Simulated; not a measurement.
Consider the ligand exchange at a Ge–N bond: `C[NH][GeH2][Cl]` + `N[SiH](Cl)Cl` → `[Cl][GeH2][NH][SiH](Cl)Cl` + CH₃NH₂.

Isolated molecules relaxed with PBE0-D4/def2-TZVP; ΔE leaves out vibrations. CCSD(T)/CBS is the MP2 limit (def2-TZVPP, def2-QZVPP) plus CCSD(T) − MP2 in def2-TZVPP, frozen cores. DFT in def2-TZVPP. For Ge outer-core shells are correlated without core-valence functions, which leaves a few kJ/mol of doubt a bond. Scalar relativity is left out up to krypton. One conformer a species, not always the lowest.

```csv
level,ΔE (kJ/mol)
PBE,5.0
CCSD/def2-TZVPP,-3.9
CCSD(T)/def2-TZVPP,-4.3
CCSD/CBS(def2),-2.7
```

(1) What does CCSD(T)/CBS give? (Estimate.)

Largest T1 diagnostic among the species: 0.010.

## Answers

(1) The calculation gave: -3.1 kJ/mol. The listed levels differ from it by 8.1, -0.8, -1.2, 0.4 kJ/mol.

The D4 term adds −6.6 kJ/mol with B3LYP and −3.9 kJ/mol with PBE0; it sums over pairs of atoms, weighted by their polarisabilities, and B3LYP, whose exchange is more repulsive, gets the larger term.

B3LYP here is the variant with VWN-RPA as its local correlation; programs differ in this.

CCSD(T)/CBS has its own doubt, a few kJ/mol and more with outer-core shells, so smaller differences from it don't rank the levels.

Wall times of runs on species here: PBE0-D4/def2-TZVP vibrational analysis (3 runs), 25 s to 1.8 min each. They ran on 2 to 4 threads of AMD EPYC 7R13 or Intel Xeon at 2.8 GHz (where recorded). Some shared hosts; development build.
